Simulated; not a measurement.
`C[SiH2][Al]([F])[F]` + ethanol → `CC[O][Al]([F])[F]` + `C[SiH3]`  (cleavage of the Al–Si bond)

Computed with an electronic-structure code on PBE0-D4/def2-TZVP structures; ΔE is electronic, products minus reactants. CBS: MP2 limit from def2 TZ/QZ plus the TZ coupled-cluster correction, frozen cores. This one scheme is used for every species. DFT in def2-TZVPP. One conformer a species, not always the lowest.

Is it downhill or uphill in electronic energy at CCSD(T)/CBS, and by how much? (Best estimate.)

The calculation gave: Downhill: ΔE = -1.25 eV.

What do these levels give: r2SCAN-D4, PBE0-D4, ωB97M-V, r2SCAN, PBE0, SCS-MP2/def2-TZVPP, HF/def2-QZVPP, MP2/def2-QZVPP, SCS-MP2/def2-QZVPP, HF/CBS(def2), MP2/CBS(def2), CCSD/CBS(def2)? (Estimate.)

The calculation gave: r2SCAN-D4 -1.24, PBE0-D4 -1.07, ωB97M-V -1.27, r2SCAN -1.23, PBE0 -1.05, SCS-MP2/def2-TZVPP -1.37, HF/def2-QZVPP -1.44, MP2/def2-QZVPP -1.35, SCS-MP2/def2-QZVPP -1.37, HF/CBS(def2) -1.45, MP2/CBS(def2) -1.34, CCSD/CBS(def2) -1.27 eV.

Largest T1 diagnostic among the species: 0.013.

From PBE to PBE0 (25 % exact exchange), in def2-TZVPP and without D4, ΔE moves by −0.08 eV. In def2-TZVPP, CCSD(T) changes the Hartree–Fock value by +0.16 eV (the triples alone add +0.03 eV) and MP2 changes it by +0.07 eV.

Wall times of runs on species here (8 to 11 atoms): PBE0-D4/def2-TZVPP single point (4 runs), 0.7 to 2.8 s each; CCSD(T)/def2-TZVPP single point (4 runs), 3.9 s to 3.5 min each. They ran on 2 to 4 threads of Arm Neoverse V1 or Arm Neoverse V2 (where recorded). Some hosts were shared, and the program was a development build.
